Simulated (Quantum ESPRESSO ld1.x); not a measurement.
All-electron atom: U III in [Rn] 5f(up 2.5, down 1.5) (fractional occupations, a model configuration).

All-electron calculation, scalar-relativistic Kohn-Sham, LDA (Slater exchange, Perdew-Zunger correlation), spin-polarised, spherical densities, point nucleus. Program: ld1.x of Quantum ESPRESSO 7.5.

Energy parts (hartree):
total: -27964.459
kinetic: 32923.333
electron-nucleus: -70810.490
Hartree: 10380.639
exchange-correlation: -457.941

Orbitals (lengths in bohr, moments of r in powers of bohr):
1s down: occ. 1; eigenvalue (hartree) -4264.17; <1/r> 123.0
1s up: occ. 1; eigenvalue (hartree) -4264.17; <1/r> 123.0
2s up: occ. 1; eigenvalue (hartree) -797.601; <1/r> 28.96
2s down: occ. 1; eigenvalue (hartree) -797.601; <1/r> 28.96
2p up: occ. 3; eigenvalue (hartree) -662.498; <1/r> 24.15
2p down: occ. 3; eigenvalue (hartree) -662.498; <1/r> 24.15
3s up: occ. 1; eigenvalue (hartree) -201.603; <1/r> 10.67
3s down: occ. 1; eigenvalue (hartree) -201.600; <1/r> 10.67
3p up: occ. 3; eigenvalue (hartree) -164.124; <1/r> 9.315
3p down: occ. 3; eigenvalue (hartree) -164.121; <1/r> 9.315
3d up: occ. 5; eigenvalue (hartree) -131.678; <1/r> 8.646
3d down: occ. 5; eigenvalue (hartree) -131.676; <1/r> 8.646
4s up: occ. 1; eigenvalue (hartree) -51.5814; <1/r> 4.656
4s down: occ. 1; eigenvalue (hartree) -51.5793; <1/r> 4.656
4p up: occ. 3; eigenvalue (hartree) -39.3439; <1/r> 4.091
4p down: occ. 3; eigenvalue (hartree) -39.3420; <1/r> 4.091
4d up: occ. 5; eigenvalue (hartree) -27.0605; <1/r> 3.696
4d down: occ. 5; eigenvalue (hartree) -27.0584; <1/r> 3.696
4f up: occ. 7; eigenvalue (hartree) -14.0300; <1/r> 3.352
4f down: occ. 7; eigenvalue (hartree) -14.0270; <1/r> 3.353
5s up: occ. 1; eigenvalue (hartree) -11.7318; <1/r> 2.101
5s down: occ. 1; eigenvalue (hartree) -11.7220; <1/r> 2.102
5p up: occ. 3; eigenvalue (hartree) -7.94303; <1/r> 1.809
5p down: occ. 3; eigenvalue (hartree) -7.93035; <1/r> 1.810
5d up: occ. 5; eigenvalue (hartree) -3.97733; <1/r> 1.494
5d down: occ. 5; eigenvalue (hartree) -3.96150; <1/r> 1.495
6s up: occ. 1; eigenvalue (hartree) -2.15509; <1/r> 0.8883
6s down: occ. 1; eigenvalue (hartree) -2.13771; <1/r> 0.8872
6p up: occ. 3; eigenvalue (hartree) -1.26636; <1/r> 0.7019
6p down: occ. 3; eigenvalue (hartree) -1.25235; <1/r> 0.6998
5f up: occ. 2.5; eigenvalue (hartree) -0.50716; <1/r> 0.8845
5f down: occ. 1.5; eigenvalue (hartree) -0.49099; <1/r> 0.8801

The highest occupied level is 5f down at -13.361 eV. The density falls to 0.001 e/bohr^3 at r = 3.84 bohr. Summed over all electrons, <r^2> = 58.34 bohr^2, which gives a Langevin (diamagnetic) susceptibility term of -46.2 x 10^-6 cm^3/mol.

The run behind this took 1.1 s (wall time) on one thread (processor not recorded).
